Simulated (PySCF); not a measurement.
## `CC(C)=C(C)C(C)C`, C8H16

Geometry:
| atom | x (Å) | y (Å) | z (Å) |
| --- | --- | --- | --- |
| C1 | 2.484 | -1.002 | -0.094 |
| C2 | 1.320 | -0.059 | 0.038 |
| C3 | 1.764 | 1.330 | 0.405 |
| C4 | 0.034 | -0.425 | -0.154 |
| C5 | -0.365 | -1.816 | -0.573 |
| C6 | -1.131 | 0.535 | 0.022 |
| C7 | -1.650 | 1.031 | -1.329 |
| C8 | -2.261 | -0.068 | 0.859 |
| H9 | 3.159 | -0.683 | -0.907 |
| H10 | 3.090 | -0.989 | 0.829 |
| H11 | 2.198 | -2.044 | -0.282 |
| H12 | 0.962 | 2.077 | 0.405 |
| H13 | 2.537 | 1.677 | -0.302 |
| H14 | 2.236 | 1.341 | 1.403 |
| H15 | -1.205 | -1.784 | -1.285 |
| H16 | -0.710 | -2.417 | 0.286 |
| H17 | 0.446 | -2.370 | -1.058 |
| H18 | -0.772 | 1.414 | 0.576 |
| H19 | -2.494 | 1.728 | -1.198 |
| H20 | -0.859 | 1.553 | -1.889 |
| H21 | -2.006 | 0.198 | -1.956 |
| H22 | -3.031 | 0.691 | 1.067 |
| H23 | -1.888 | -0.444 | 1.824 |
| H24 | -2.759 | -0.903 | 0.341 |

Method used: quadratic response CAM-B3LYP/aug-cc-pVDZ first hyperpolarisability, Taylor convention, gas phase (PySCF 2.14.0). Geometry: PBE0-D3(BJ)/def2-SVP.

What is the first hyperpolarisability, and how does it disperse?

In au, Taylor convention; the vector part is βᵢ = ⅓ Σⱼ (βᵢⱼⱼ + βⱼᵢⱼ + βⱼⱼᵢ); β∥ is 3/5 of the vector part along the dipole, the dipole points from − to +:
| process | λ (nm) | β vector norm | β∥ | β HRS | depolarisation ratio |
| --- | --- | --- | --- | --- | --- |
| static β(0;0,0) | ∞ | 48.6 | -24.4 | 27.8 | 2.60 |
| second harmonic β(−2ω;ω,ω) | 1907 | 53.6 | -27.1 | 29.9 | 2.68 |
| Pockels β(−ω;ω,0) | 1907 | 50.2 | -25.3 | – | – |
| second harmonic β(−2ω;ω,ω) | 1064 | 67.2 | -34.3 | 35.6 | 2.88 |
| Pockels β(−ω;ω,0) | 1064 | 54.0 | -27.3 | – | – |

Which lowest excitations, dipole and polarisabilities go with it?

S1 5.54 eV (f = 0.001); S2 6.14 eV (f = 0.001); S3 6.21 eV (f = 0.072); dipole 0.12 D; isotropic α 102.6 au static, 102.8 au at 1907 nm, 103.5 au at 1064 nm, 103.7 au at 953.5 nm, 106.4 au at 532 nm.

The PySCF run behind this (24 atoms in its input) needed 2.1 min (wall time) on one thread of Intel Xeon Platinum 8375C, with a peak memory of 1.5 GiB. The host was shared, so the time is rough.
